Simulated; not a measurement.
**Molecular dynamics of C2H7BClNO**

The input (input.yaml):

```yaml
crystal:
  periodic: [false, false, false]
  atoms:
    - { symbol: B, position_ang: [-0.9318, 0.1819, 0.2877] }
    - { symbol: O, position_ang: [0.3546, -0.6186, 1.1581] }
    - { symbol: C, position_ang: [0.521, -2.0126, 1.1011] }
    - { symbol: "N", position_ang: [-0.0663, 0.9016, -0.4291] }
    - { symbol: C, position_ang: [0.0052, 1.9634, -1.3862] }
    - { symbol: H, position_ang: [0.8252, 0.2019, 0.2907] }
    - { symbol: Cl, position_ang: [-2.5349, -0.2108, 0.6045] }
    - { symbol: H, position_ang: [1.5486, -2.2451, 1.3888] }
    - { symbol: H, position_ang: [-0.165, -2.4925, 1.805] }
    - { symbol: H, position_ang: [0.3308, -2.4021, 0.0951] }
    - { symbol: H, position_ang: [-0.9759, 2.2054, -1.8024] }
    - { symbol: H, position_ang: [0.6728, 1.6678, -2.1994] }
    - { symbol: H, position_ang: [0.4158, 2.8597, -0.9137] }
magnetization:
  spin_polarized: true
basis:
  gaussian: { orbitals: STO-3G }
hamiltonian:
  xc: r2scan
  dispersion: d4
md:
  timestep: 0.5
  n_steps: 150
  ensemble: nve
  temperature: 300.0
  initial_velocities: maxwell_boltzmann
  seed: 387769
```

Run as:

```bash
$ dft run input.yaml --threads 1 --pin off --max-ram 2048MiB --backend cpu --events-out ev --progress --plain --runs-dir out
```

It starts from a rough guess of a transition structure, not a stationary point.

Output, in part (warnings, step lines):

```
md step     0: t =     0.00 fs  T =   300.0 K  F+E_penalty+E_count = -18703.34932957 eV  E_kin = 0.426558 eV  conserved = -18702.92277158 eV  (27 SCF iters)
md step     1: t =     0.50 fs  T =   269.2 K  F+E_penalty+E_count = -18703.30506125 eV  E_kin = 0.382783 eV  conserved = -18702.92227788 eV  (32 SCF iters)
md step     2: t =     1.00 fs  T =   241.2 K  F+E_penalty+E_count = -18703.26451137 eV  E_kin = 0.342995 eV  conserved = -18702.92151599 eV  (31 SCF iters)
md step     3: t =     1.50 fs  T =   224.1 K  F+E_penalty+E_count = -18703.23955127 eV  E_kin = 0.318681 eV  conserved = -18702.92087060 eV  (27 SCF iters)
md step     4: t =     2.00 fs  T =   224.7 K  F+E_penalty+E_count = -18703.24013294 eV  E_kin = 0.319431 eV  conserved = -18702.92070210 eV  (26 SCF iters)
md step     5: t =     2.50 fs  T =   244.6 K  F+E_penalty+E_count = -18703.26887695 eV  E_kin = 0.347774 eV  conserved = -18702.92110292 eV  (26 SCF iters)
md step     6: t =     3.00 fs  T =   279.8 K  F+E_penalty+E_count = -18703.31965061 eV  E_kin = 0.397804 eV  conserved = -18702.92184699 eV  (31 SCF iters)
md step     7: t =     3.50 fs  T =   322.3 K  F+E_penalty+E_count = -18703.38088226 eV  E_kin = 0.458312 eV  conserved = -18702.92256983 eV  (31 SCF iters)
[... lines left out ...]
Error: SIGTERM received: run cancelled behind 1154 evaluations of the mean field
```

The steps, from the saved trajectory:

```json
{"time (fs)": "0", "T (K)": "300", "potential energy less start (eV)": "0.000", "conserved less start (meV/atom)": "0.00"}
{"time (fs)": "2", "T (K)": "225", "potential energy less start (eV)": "0.109", "conserved less start (meV/atom)": "0.16"}
{"time (fs)": "4", "T (K)": "364", "potential energy less start (eV)": "-0.092", "conserved less start (meV/atom)": "-0.02"}
{"time (fs)": "6", "T (K)": "483", "potential energy less start (eV)": "-0.260", "conserved less start (meV/atom)": "0.06"}
{"time (fs)": "8", "T (K)": "659", "potential energy less start (eV)": "-0.510", "conserved less start (meV/atom)": "0.06"}
{"time (fs)": "10", "T (K)": "877", "potential energy less start (eV)": "-0.821", "conserved less start (meV/atom)": "-0.03"}
{"time (fs)": "12", "T (K)": "1058", "potential energy less start (eV)": "-1.076", "conserved less start (meV/atom)": "0.09"}
{"time (fs)": "14", "T (K)": "1311", "potential energy less start (eV)": "-1.440", "conserved less start (meV/atom)": "-0.18"}
{"time (fs)": "16", "T (K)": "1268", "potential energy less start (eV)": "-1.380", "conserved less start (meV/atom)": "-0.23"}
{"time (fs)": "18", "T (K)": "942", "potential energy less start (eV)": "-0.913", "conserved less start (meV/atom)": "0.02"}
{"time (fs)": "20", "T (K)": "771", "potential energy less start (eV)": "-0.670", "conserved less start (meV/atom)": "0.03"}
{"time (fs)": "22", "T (K)": "869", "potential energy less start (eV)": "-0.810", "conserved less start (meV/atom)": "-0.09"}
{"time (fs)": "24", "T (K)": "1111", "potential energy less start (eV)": "-1.155", "conserved less start (meV/atom)": "-0.15"}
{"time (fs)": "26", "T (K)": "1169", "potential energy less start (eV)": "-1.239", "conserved less start (meV/atom)": "-0.26"}
{"time (fs)": "28", "T (K)": "993", "potential energy less start (eV)": "-0.984", "conserved less start (meV/atom)": "0.11"}
{"time (fs)": "30", "T (K)": "1137", "potential energy less start (eV)": "-1.194", "conserved less start (meV/atom)": "-0.29"}
{"time (fs)": "32", "T (K)": "1006", "potential energy less start (eV)": "-1.005", "conserved less start (meV/atom)": "-0.06"}
{"time (fs)": "34", "T (K)": "1068", "potential energy less start (eV)": "-1.095", "conserved less start (meV/atom)": "-0.21"}
{"time (fs)": "36", "T (K)": "1142", "potential energy less start (eV)": "-1.198", "conserved less start (meV/atom)": "-0.08"}
{"time (fs)": "38", "T (K)": "1192", "potential energy less start (eV)": "-1.268", "conserved less start (meV/atom)": "0.02"}
{"time (fs)": "40", "T (K)": "1373", "potential energy less start (eV)": "-1.532", "conserved less start (meV/atom)": "-0.42"}
{"time (fs)": "42", "T (K)": "1042", "potential energy less start (eV)": "-1.053", "conserved less start (meV/atom)": "0.17"}
{"time (fs)": "44", "T (K)": "991", "potential energy less start (eV)": "-0.986", "conserved less start (meV/atom)": "-0.30"}
{"time (fs)": "46", "T (K)": "898", "potential energy less start (eV)": "-0.848", "conserved less start (meV/atom)": "0.20"}
{"time (fs)": "48", "T (K)": "1241", "potential energy less start (eV)": "-1.337", "conserved less start (meV/atom)": "0.02"}
{"time (fs)": "50", "T (K)": "1718", "potential energy less start (eV)": "-2.021", "conserved less start (meV/atom)": "-0.41"}
{"time (fs)": "52", "T (K)": "1813", "potential energy less start (eV)": "-2.151", "conserved less start (meV/atom)": "0.00"}
{"time (fs)": "54", "T (K)": "1831", "potential energy less start (eV)": "-2.182", "conserved less start (meV/atom)": "-0.44"}
{"time (fs)": "56", "T (K)": "1307", "potential energy less start (eV)": "-1.429", "conserved less start (meV/atom)": "0.18"}
{"time (fs)": "58", "T (K)": "1254", "potential energy less start (eV)": "-1.355", "conserved less start (meV/atom)": "0.05"}
{"time (fs)": "60", "T (K)": "1550", "potential energy less start (eV)": "-1.778", "conserved less start (meV/atom)": "-0.07"}
{"time (fs)": "62", "T (K)": "1934", "potential energy less start (eV)": "-2.329", "conserved less start (meV/atom)": "-0.42"}
{"time (fs)": "64", "T (K)": "1834", "potential energy less start (eV)": "-2.184", "conserved less start (meV/atom)": "-0.21"}
{"time (fs)": "66", "T (K)": "1503", "potential energy less start (eV)": "-1.708", "conserved less start (meV/atom)": "0.18"}
{"time (fs)": "68", "T (K)": "1585", "potential energy less start (eV)": "-1.832", "conserved less start (meV/atom)": "-0.34"}
{"time (fs)": "70", "T (K)": "1473", "potential energy less start (eV)": "-1.665", "conserved less start (meV/atom)": "0.15"}
{"time (fs)": "72", "T (K)": "1577", "potential energy less start (eV)": "-1.819", "conserved less start (meV/atom)": "-0.31"}
```

The run was cut off at its time limit. The conserved energy stayed within 0.54 meV per atom of its start (net change -0.14 meV per atom), so the integration is sound. The kinetic energy rose, since the run started high on the potential surface and went downhill. The run was cut off by its time limit. A run of 0.073 ps of so small a system gives no equilibrium averages. Limits of this set-up: minimal basis.

The planned step would form O2–H6 and break B1–O2, N4–H6. These pairs go: O2–H6 1.28 → 2.74 Å, B1–O2 1.75 → 1.49 Å, N4–H6 1.34 → 1.11 Å. In the last frame they stand as before the step (other bonds may differ from the relaxed reactants and products). It ends as one piece, C2H7BClNO. Pairs count as bonded within 1.25 times the sum of covalent radii (0.12 Å more for H–H).

Last frame:

```xyz
13
Properties=species:S:1:pos:R:3
B -0.458 -0.007 0.376
O 0.599 -0.770 1.087
C -0.193 -2.170 1.498
N 0.068 0.950 -0.612
C -0.786 2.012 -1.127
H 1.125 0.995 -0.942
Cl -2.171 -0.095 0.422
H 0.326 -2.512 2.388
H -1.200 -1.853 1.765
H -0.246 -2.909 0.707
H -1.640 1.715 -1.743
H -0.230 2.643 -1.839
H -1.145 2.696 -0.339
```

Time of the run: 19 min on 1 thread of Arm Neoverse V1 (shared host), peak memory 0.19 GiB.
